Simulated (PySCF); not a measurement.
## Peak assignment

Molfile (atoms numbered from 1):
```
C3H7BO2
     RDKit          3D

 13 13  0  0  0  0  0  0  0  0999 V2000
    1.0673    1.6038   -0.1846 O   0  0  0  0  0  0  0  0  0  0  0  0
    1.1722    0.2462   -0.2158 B   0  0  0  0  0  0  0  0  0  0  0  0
    2.4088   -0.2918   -0.4504 O   0  0  0  0  0  0  0  0  0  0  0  0
   -0.1126   -0.6077    0.0145 C   0  0  0  0  0  0  0  0  0  0  0  0
   -1.4381   -0.0756   -0.4940 C   0  0  0  0  0  0  0  0  0  0  0  0
   -1.1710   -0.0875    0.9669 C   0  0  0  0  0  0  0  0  0  0  0  0
    1.9192    2.0257   -0.3393 H   0  0  0  0  0  0  0  0  0  0  0  0
    2.3984   -1.2525   -0.4563 H   0  0  0  0  0  0  0  0  0  0  0  0
   -0.0115   -1.6992   -0.0127 H   0  0  0  0  0  0  0  0  0  0  0  0
   -1.4224    0.8881   -1.0097 H   0  0  0  0  0  0  0  0  0  0  0  0
   -2.1510   -0.7983   -0.8999 H   0  0  0  0  0  0  0  0  0  0  0  0
   -0.9716    0.8683    1.4586 H   0  0  0  0  0  0  0  0  0  0  0  0
   -1.6964   -0.8184    1.5874 H   0  0  0  0  0  0  0  0  0  0  0  0
  1  2  1  0
  2  3  1  0
  2  4  1  0
  4  5  1  0
  5  6  1  0
  6  4  1  0
  1  7  1  0
  3  8  1  0
  4  9  1  0
  5 10  1  0
  5 11  1  0
  6 12  1  0
  6 13  1  0
M  END
```

PySCF calculation with J couplings at B3LYP/pcJ-1 (spin–dipole term only in couplings to heteroatoms), geometry from PBE0-D3(BJ)/def2-SVP and NMR shieldings at PBE0/pcSseg-1/GIAO; one averaged value for each set of equivalent atoms, one computed conformer, no relativistic terms, no solvent.

δ = σ(ref) − σ, references computed at the same level: 13C, 1H against TMS.

(1) Assign these signals to the numbered atoms. 13C{1H} NMR (computed): δ 6.6, -3.6.

(2) Assign these signals to the numbered atoms. 1H NMR (400 MHz, computed): δ 3.57 (br s, 2H), 0.67 (m, 2H), 0.56 (m, 2H), -0.80 (tt, J = 10.2, 6.5 Hz, 1H).

Results:

(1) 
6.6 → C5/C6, three-membered-ring carbon: carbons of three-membered rings are unusually shielded
-3.6 → C4, three-membered-ring carbon

(2) 
| δ (ppm) | atoms | environment | reason |
| --- | --- | --- | --- |
| 3.57 | H7/H8 | hydrogen on an oxygen bonded to B | labile proton, position sensitive to the medium |
| 0.67 | H10/H12 | hydrogen on a three-membered-ring carbon | cyclopropane-type protons are shielded by the ring |
| 0.56 | H11/H13 | hydrogen on a three-membered-ring carbon | – |
| -0.80 | H9 | hydrogen on a three-membered-ring carbon | – |

H10/H12 and H11/H13 lie closer than the usual error of such a calculation, so a measured spectrum could show them in the other order.

OH and NH positions are those of a molecule without intermolecular hydrogen bonds; in solution they move with solvent, concentration and temperature, and exchange usually removes their couplings. A carbon bonded to boron is broadened by the quadrupolar boron nucleus and is often missing from a measured spectrum. Multiplet labels drop couplings under 1 Hz and merge nearly equal ones. Couplings among chemically equivalent protons are left out too, so labels in AA′BB′ or AA′XX′ sets are apparent multiplicities. Unscaled 3J(H,H) at this level run about 10 % above measured values. Shifts are as computed. Against solution values, carbons near 30 ppm lie about +2 ppm off and those near 130 ppm about +5 ppm. Of 1211 compounds with measured shifts, 218 miss one by over three times the rms of a fit or turn the order of signals round; such compounds aren't used in these exercises.

Wall-clock times with 13 atoms in the input: PBE0/pcSseg-1 NMR shielding, 11 s; B3LYP/pcJ-1 indirect spin-spin coupling, 27 s. They ran on one thread of Intel Xeon Platinum 8488C. This isn't a like-for-like benchmark. The hosts were shared, so the times are rough.
